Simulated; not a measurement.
Species: Cm7+. Configuration: [Hg] 5f5 6p4. All-electron calculation, non-relativistic Kohn-Sham, LDA (Slater exchange, Perdew-Wang correlation), spin-unpolarised, spherical densities, point nucleus; relativity is left out, which matters for an element this heavy. Program: a radial shooting solver on a logarithmic mesh with Libxc functionals.

Radial electron density D(r) = 4 pi r^2 rho(r):

r (bohr)  D(r) (e/bohr)
0.002562          32.23
0.003444          49.21
0.004593          70.33
0.006127          93.63
0.008171          113.9
0.01099           124.4
0.01465           122.0
0.01954           116.2
0.02607           125.6
0.03505           157.0
0.04674           179.8
0.06234           167.7
0.08315           155.4
0.1118            174.4
0.1491            159.0
0.1989            119.4
0.2652            131.5
0.3566            106.7
0.4756            51.48
0.6344            44.26
0.8461            33.46
1.138             15.88
1.517             8.421
2.024             2.906
2.699            0.3668
3.629           0.01086

D(r) has 5 maxima, at r = 0.0119, 0.0486, 0.121, 0.283, 0.639 bohr, and minima at 0.0200, 0.0799, 0.209, 0.567 bohr, inside which lie 1.91, 11.44, 30.96, 62.57 electrons.

Time and hardware: the calculation behind this took 0.13 s of wall time on one thread (processor not recorded).
